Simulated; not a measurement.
Calculated with an electronic-structure code (gas phase, PBE0-D4/def2-TZVP geometries, no zero-point term in ΔE). CBS: MP2 limit from def2 TZ/QZ plus the TZ coupled-cluster correction, frozen cores. Functionals use def2-TZVPP. B3LYP here is the variant with VWN-RPA as its local correlation; programs differ in this. For Ga outer-core shells are correlated without core-valence functions, which leaves a few kJ/mol of doubt a bond. Scalar relativity is left out up to krypton. One conformer a species, not always the lowest.

`CB(N)[SiH2]O` + `O[CH2][GaH2]` → `CO[CH2][GaH2]` + `NB[SiH2]O`  (substitution at a C–B bond)

Is it downhill or uphill in electronic energy at CCSD(T)/CBS, and by how much? (An estimate is asked.)

The program gave: Uphill: ΔE = +79.3 kJ/mol.

What do these levels give: PBE-D4, r2SCAN-D4, PBE0-D4, ωB97M-V, PBE, PBE0, B3LYP, HF/def2-TZVPP, SCS-MP2/def2-TZVPP, MP2/def2-QZVPP, HF/CBS(def2), CCSD/CBS(def2)? (Estimate.)

The calculation gave: PBE-D4 78.4, r2SCAN-D4 78.8, PBE0-D4 80.2, ωB97M-V 78.3, PBE 76.9, PBE0 78.8, B3LYP 71.5, HF/def2-TZVPP 65.3, SCS-MP2/def2-TZVPP 73.6, MP2/def2-QZVPP 82.4, HF/CBS(def2) 65.2, CCSD/CBS(def2) 79.1 kJ/mol.

Largest T1 diagnostic among the species: 0.013.

In def2-TZVPP, CCSD(T) changes the Hartree–Fock value by +10.2 kJ/mol (the triples alone add +0.2 kJ/mol) and MP2 changes it by +15.0 kJ/mol.

Wall-clock times of runs on species here (8 to 13 atoms): PBE-D4/def2-TZVPP single point (4 runs), 1.6 to 2.9 s each; CCSD(T)/def2-TZVPP single point (4 runs), 33 s to 3.9 min each. They ran on 2 to 4 threads of various AMD EPYC, Arm Neoverse and Intel Xeon processors. The hosts were shared with other jobs. The program was a development build.
